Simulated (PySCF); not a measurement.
# HOMO energy and vertical ionisation energy

ωB97X-D3(BJ)/ma-def2-TZVP single points (PySCF) on relaxed neutral molecules. The ionisation energy is the difference of two SCF energies at the neutral's structure.

```
                                 molecule  −ε(HOMO) / eV  vertical ionisation energy / eV
                  arsine, `[AsH3]` (AsH3)          10.22                            10.53
                       `BrB(Br)Br` (BBr3)          10.73                                ?
chlorodimethylborane, `CB(C)Cl` (C2H6BCl)          10.81                            10.85
        trimethylborane, `CB(C)C` (C3H9B)          11.01                            10.90
                        `CB(C)F` (C2H6BF)          11.26                            11.28
                              `BC` (CH5B)          11.57                            11.96
```

Question: Fit a straight line to the complete rows and predict the ionisation energy of boron tribromide, `BrB(Br)Br` (BBr3).

Answer: IE = 0.195 + 0.9941·(−ε) (5 points, rms 0.19 eV, correlation 0.923). At 10.73 this gives 10.86 eV; the calculation itself gave 10.85 eV, so the fit is off by 0.01. One far point carries much of this line.

(boron tribromide) Run with `OMP_NUM_THREADS=1 python redox_run.py task.json out` on 1 thread of Intel Xeon Platinum 8375C @ 2.90GHz, a shared host. Structures, frequencies and single points: 6.7 min of wall time.
